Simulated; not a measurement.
Species: Cr V. Configuration: [Ar] 3d2. All-electron calculation, non-relativistic Kohn-Sham, LDA (Slater exchange, Perdew-Wang correlation), spin-unpolarised, spherical densities, point nucleus. Program: a radial shooting solver on a logarithmic mesh with Libxc functionals.

Unscreened Slater integrals over Kohn-Sham orbitals (cm^-1). Empty in this configuration: 4s.

F0(3d,3d): 197700
F2(3d,3d): 94630
F4(3d,3d): 59527
F0(3d,3p): 205380
F2(3d,3p): 99361
G1(3d,3p): 122450
G3(3d,3p): 75214
F0(3d,3s): 209100
G2(3d,3s): 93889
F0(3d,2p): 269030
F2(3d,2p): 53342
G1(3d,2p): 39699
G3(3d,2p): 22542
F0(3d,4s): 110230
G2(3d,4s): 13392
F0(3p,3p): 215250
F2(3p,3p): 108350
F0(3p,3s): 219150
G1(3p,3s): 145670
F0(3p,2p): 291600
F2(3p,2p): 58769
G0(3p,2p): 23132
G2(3p,2p): 24183
F0(3p,4s): 111800
G1(3p,4s): 9765.4
F0(3s,3s): 223420
F0(3s,2p): 296880
G1(3s,2p): 24824
F0(3s,4s): 112360
G0(3s,4s): 7128.7
F0(2p,2p): 767480
F2(2p,2p): 360970
F0(2p,4s): 124160
G1(2p,4s): 4155.3
F0(4s,4s): 88900

Derived for the open shells (J is the average intra-shell exchange parameter used in DFT+U). 3d: Racah B = F2/49 - 5 F4/441 = 1256 cm^-1, C = 35 F4/441 = 4724 cm^-1, C/B = 3.76, F4/F2 = 0.629, J = (F2 + F4)/14 = 11010 cm^-1.

Time and hardware: the calculation behind this took 0.09 s (wall time) on one thread (processor not recorded).
